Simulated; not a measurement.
A set of 12 reactions (germylene extrusion), with CCSD(T)/CBS values in kJ/mol:

```tsv
reaction	ΔE
`[NH2][GeH]([F])[Cl]` → H–F + `[NH2][Ge][Cl]`	97.6
`[SiH3][C](=S)[GeH3]` → `[SiH3]C=S` + `[GeH2]`	160.4
`[NH2][GeH]([F])[Cl]` → `[F][Ge][Cl]` + NH₃	62.1
`C[O][GeH]([SH])[O]C` → `C[O][Ge][O]C` + H₂S	86.9
`[OH][GeH]([OH])[OH]` → `[OH][Ge][OH]` + H₂O	84.8
`[SiH3][GeH2][GaH2]` → `[SiH3][GaH2]` + `[GeH2]`	218.2
`[OH][GeH2][SiH](O)O` → `[OH][GeH]` + `O[SiH2]O`	106.6
`F[CH]([GeH3])CCl` → `FCCCl` + `[GeH2]`	139.7
`[CH3][GeH]([NH2])[NH2]` → `[CH3][GeH]` + `NN`	364.9
`F[C](F)(F)[GeH3]` → `FC(F)F` + `[GeH2]`	129.1
`[GeH3][c]1ccccc1` → `[GeH2]` + `c1ccccc1`	156.3
`[OH][GeH]([OH])[OH]` → `[OH][GeH]` + `OO`	539.4
```

Computed with an electronic-structure code on PBE0-D4/def2-TZVP structures; ΔE is electronic, products minus reactants. CBS: MP2 limit from def2 TZ/QZ plus the TZ coupled-cluster correction, frozen cores. This one scheme is used for every species. DFT in def2-TZVPP. B3LYP here is the variant with VWN-RPA as its local correlation; programs differ in this. For Ga, Ge outer-core shells are correlated without core-valence functions, which leaves a few kJ/mol of doubt a bond. Scalar relativity is left out up to krypton. One conformer a species, not always the lowest.

Q: Give the mean, mean absolute and largest difference (level minus CCSD(T)/CBS, kJ/mol) for: PBE0-D4, B3LYP-D4, ωB97M-V, B2PLYP, PBE, HF/def2-TZVPP, SCS-MP2/def2-TZVPP, CCSD(T)/def2-TZVPP, HF/def2-QZVPP, MP2/def2-QZVPP, SCS-MP2/def2-QZVPP, HF/CBS(def2), MP2/CBS(def2), CCSD/CBS(def2). (Best estimate.)

A: the program gave:
```json
{"level": "PBE0-D4", "mean": "2.7", "mean absolute": "7.1", "largest": "-15.3"}
{"level": "B3LYP-D4", "mean": "-19.7", "mean absolute": "19.7", "largest": "-36.7"}
{"level": "ωB97M-V", "mean": "-9.2", "mean absolute": "9.7", "largest": "-18.8"}
{"level": "B2PLYP", "mean": "-10.8", "mean absolute": "10.9", "largest": "-14.4"}
{"level": "PBE", "mean": "-19.8", "mean absolute": "19.8", "largest": "-56.2"}
{"level": "HF/def2-TZVPP", "mean": "-15.4", "mean absolute": "26.1", "largest": "-42.8"}
{"level": "SCS-MP2/def2-TZVPP", "mean": "9.5", "mean absolute": "9.7", "largest": "19.7"}
{"level": "CCSD(T)/def2-TZVPP", "mean": "7.6", "mean absolute": "7.6", "largest": "16.5"}
{"level": "HF/def2-QZVPP", "mean": "-16.6", "mean absolute": "27.0", "largest": "-43.9"}
{"level": "MP2/def2-QZVPP", "mean": "18.4", "mean absolute": "18.4", "largest": "37.1"}
{"level": "SCS-MP2/def2-QZVPP", "mean": "6.0", "mean absolute": "6.7", "largest": "18.4"}
{"level": "HF/CBS(def2)", "mean": "-16.7", "mean absolute": "27.2", "largest": "-44.1"}
{"level": "MP2/CBS(def2)", "mean": "15.6", "mean absolute": "15.6", "largest": "34.8"}
{"level": "CCSD/CBS(def2)", "mean": "-3.2", "mean absolute": "4.1", "largest": "-8.2"}
```

The largest T1 diagnostic in the set is 0.016, for `[OH][GeH]` (customary mark 0.02).

CCSD(T)/CBS is a level of theory with its own doubt, and the functionals carry their triple-zeta basis error, so these figures describe this set and don't rank the functionals.

Wall-clock times of runs on species here (2 to 15 atoms): PBE0-D4/def2-TZVPP single point (29 runs), 0.15 to 8 s each on 2 to 4 threads, plus one NVIDIA H100 GPU for 2 of the runs; B97M-V/def2-TZVPP single point (23 runs), 0.45 to 15 s each on 2 to 4 threads, plus one NVIDIA H100 GPU for one of the runs; wB97M-V/def2-TZVPP single point (29 runs), 0.55 to 23 s each on 2 to 4 threads, plus one NVIDIA H100 GPU for 2 of the runs; CCSD(T)/def2-TZVPP single point (29 runs), 0.25 s to 3.4 min each on 2 to 4 threads, plus one NVIDIA H100 GPU for 6 of the runs; MP2/def2-QZVPP single point (18 runs), 4.6 to 40 s each on 2 to 4 threads, plus one NVIDIA H100 GPU for 5 of the runs; PBE0-D4/def2-TZVP vibrational analysis (22 runs), 0.8 s to 4.4 min each on 2 to 4 threads, plus one NVIDIA H100 GPU for 2 of the runs. They ran on various AMD EPYC, Arm Neoverse and Intel Xeon processors (where recorded). Some hosts and some GPUs were shared, and the program was a development build.
